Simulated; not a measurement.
Species: Ca III. Configuration: [Ne] 3s2 3p5 4s1 (not the ground configuration). All-electron calculation, Dirac Kohn-Sham, XLYP, spin-unpolarised, spherical densities, point nucleus; open shells fill j = l - 1/2 first. Program: a radial shooting solver on a logarithmic mesh with Libxc functionals.

Unscreened Slater integrals over Kohn-Sham orbitals (eV). Large and small components are both included. Empty in this configuration: 3d3/2.

integral           value
F0(4s1/2,4s1/2)   7.9959
F0(4s1/2,3p3/2)   10.088
G1(4s1/2,3p3/2)  0.83126
F0(4s1/2,3p1/2)   10.095
G1(4s1/2,3p1/2)  0.82612
F0(4s1/2,3s1/2)   10.179
G0(4s1/2,3s1/2)  0.58221
F0(4s1/2,3d3/2)   9.7633
G2(4s1/2,3d3/2)   1.5600
F0(3p3/2,3p3/2)   20.163
F2(3p3/2,3p3/2)   10.163
F0(3p3/2,3p1/2)   20.220
G2(3p3/2,3p1/2)   10.187
F0(3p3/2,3s1/2)   20.899
G1(3p3/2,3s1/2)   13.910
F0(3p3/2,3d3/2)   17.983
F2(3p3/2,3d3/2)   8.5745
G1(3p3/2,3d3/2)   10.719
G3(3p3/2,3d3/2)   6.4712
F0(3p1/2,3p1/2)   20.278
F0(3p1/2,3s1/2)   20.963
G1(3p1/2,3s1/2)   13.956
F0(3p1/2,3d3/2)   18.026
G1(3p1/2,3d3/2)   10.740
F0(3s1/2,3s1/2)   21.727
F0(3s1/2,3d3/2)   18.555
G2(3s1/2,3d3/2)   8.1250
F0(3d3/2,3d3/2)   16.341
F2(3d3/2,3d3/2)   7.6858

Cost: the run behind this needed 0.13 s on one thread (processor not recorded).
